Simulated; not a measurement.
Results of a calculation; reference values are marked as such.
Species: Th II. Configuration: [Rn] 6d(up 1, down 1) 7s(up 1, down 0) (spins set by hand, not the high-spin state). Code: a radial shooting solver on a logarithmic mesh with Libxc functionals. Model: scalar-relativistic Kohn-Sham, PBE, spin-polarised, spherical densities, finite nucleus; Fermi nuclear charge, rms radius 5.7848 fm.

Unscreened Slater integrals over Kohn-Sham orbitals (hartree). They are taken over the spin-up orbitals.

F0(6d,6d): 0.30784
F2(6d,6d): 0.16244
F4(6d,6d): 0.10787
F0(6d,7s): 0.26274
G2(6d,7s): 0.10024
F0(6d,6p): 0.36289
F2(6d,6p): 0.16757
G1(6d,6p): 0.17653
G3(6d,6p): 0.11081
F0(6d,6s): 0.37733
G2(6d,6s): 0.084520
F0(7s,7s): 0.23828
F0(7s,6p): 0.28908
G1(7s,6p): 0.029821
F0(7s,6s): 0.29616
G0(7s,6s): 0.013004
F0(6p,6p): 0.47955
F2(6p,6p): 0.26228
F0(6p,6s): 0.52238
G1(6p,6s): 0.32739
F0(6s,6s): 0.58519

Derived for the open shells (J is the average intra-shell exchange parameter used in DFT+U). 6d: Racah B = F2/49 - 5 F4/441 = 0.002092 hartree, C = 35 F4/441 = 0.008561 hartree, C/B = 4.09, F4/F2 = 0.664, J = (F2 + F4)/14 = 0.01931 hartree.

Timing: the calculation behind this needed 0.44 s on one thread (processor not recorded).
